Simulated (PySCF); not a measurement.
A PySCF script (with the pyscf-properties extension) for the NMR shieldings of `C=C(CBr)C[SiH2]OC`, C5H11BrOSi, on a GFN2-xTB geometry:

```python
import basis_set_exchange as bse
import numpy as np
from pyscf import gto, dft
from pyscf.prop import nmr

atoms = """
C    -2.463745    0.124937    1.552788
C    -1.745058   -0.339822    0.538783
C    -2.319569   -0.381782   -0.837388
Br   -2.063895    1.335929   -1.756181
C    -0.339422   -0.801456    0.671348
Si    0.892413    0.351163   -0.216068
O     2.275288   -0.138021    0.475847
C     3.557955    0.324155    0.192144
H    -2.064968    0.171263    2.550953
H    -3.471589    0.482930    1.422780
H    -1.828208   -1.120013   -1.468200
H    -3.396757   -0.540868   -0.831830
H    -0.071300   -0.866715    1.725071
H    -0.245667   -1.803766    0.247937
H     0.636590    1.766219    0.057648
H     0.929869    0.118582   -1.664901
H     3.871234   -0.001938   -0.802092
H     3.597265    1.414591    0.226728
H     4.239762   -0.086139    0.937499
"""
names = dict.fromkeys(["C", "Br", "Si", "O", "H"], "pcSseg-1")
basis = {el: gto.basis.parse(bse.get_basis(n, elements=[el], fmt="nwchem")) for el, n in names.items()}
mol = gto.M(atom=atoms, basis=basis, charge=0, verbose=0)
mf = dft.RKS(mol, xc="PBE0")
mf.grids.level = 2
mf.grids.alignment = dft.numint.BLKSIZE   # the property module wants whole blocks of grid points
mf.conv_tol = 1e-9
mf.kernel()

calc = nmr.RKS(mf)   # GIAO
C = mf.mo_coeff
Co = C[:, mf.mo_occ > 0]
resp = mf.gen_response(singlet=True, hermi=2)
def vind(x):   # induced exchange potential for any number of trial vectors
    d = np.einsum("pi,xij,qj->xpq", C, 2 * x.reshape(-1, C.shape[1], Co.shape[1]), Co, optimize=True)
    return np.einsum("xpq,pi,qj->xij", resp(d - d.transpose(0, 2, 1)), C, Co, optimize=True).ravel()
mo1, _ = nmr.rhf.solve_mo1(calc, with_cphf=vind)
sigma = calc.kernel(mo1)
for i, s in enumerate(sigma):   # ppm
    w = np.linalg.eigvalsh((s + s.T) / 2)
    print("%2d %-2s iso %8.1f  s11 %8.1f  s22 %8.1f  s33 %8.1f" % (i, mol.atom_pure_symbol(i), w.mean(), *w))
```

Question: Give the expected output.

Answer: 
```
 0 C  iso     63.7  s11    -41.7  s22     86.1  s33    146.7
 1 C  iso     33.5  s11    -89.9  s22     32.4  s33    158.1
 2 C  iso    139.1  s11    116.1  s22    146.3  s33    155.0
 3 Br iso   2184.3  s11   1481.3  s22   2094.9  s33   2976.7
 4 C  iso    156.4  s11    135.7  s22    144.0  s33    189.5
 5 Si iso    366.9  s11    327.1  s22    348.2  s33    425.5
 6 O  iso    330.8  s11    287.9  s22    351.5  s33    353.1
 7 C  iso    133.0  s11    105.4  s22    107.9  s33    185.6
 8 H  iso     26.3  s11     23.2  s22     24.8  s33     31.0
 9 H  iso     26.3  s11     22.4  s22     24.9  s33     31.7
10 H  iso     28.2  s11     23.5  s22     26.7  s33     34.5
11 H  iso     27.5  s11     21.4  s22     26.2  s33     34.9
12 H  iso     29.6  s11     25.1  s22     29.2  s33     34.4
13 H  iso     29.7  s11     26.1  s22     28.5  s33     34.5
14 H  iso     26.8  s11     22.3  s22     28.2  s33     29.7
15 H  iso     26.5  s11     21.8  s22     27.9  s33     29.7
16 H  iso     28.0  s11     23.7  s22     25.7  s33     34.5
17 H  iso     28.1  s11     24.0  s22     25.8  s33     34.5
18 H  iso     27.7  s11     23.2  s22     25.4  s33     34.6
```

These numbers come from an equivalent density-fitted implementation of the same equations, which agrees with the script to about 0.01 ppm for H and up to a few tenths of a ppm for heavy atoms, so last digits may differ.

Relativistic effects, spin–orbit coupling among them, are left out; they matter for Br and for the light atoms bonded to it.

Size and cost of the density-fitted run: 222 basis functions, 89 s wall time on 1 thread of an Arm Neoverse N1, shared host; peak memory 1.1 GiB.
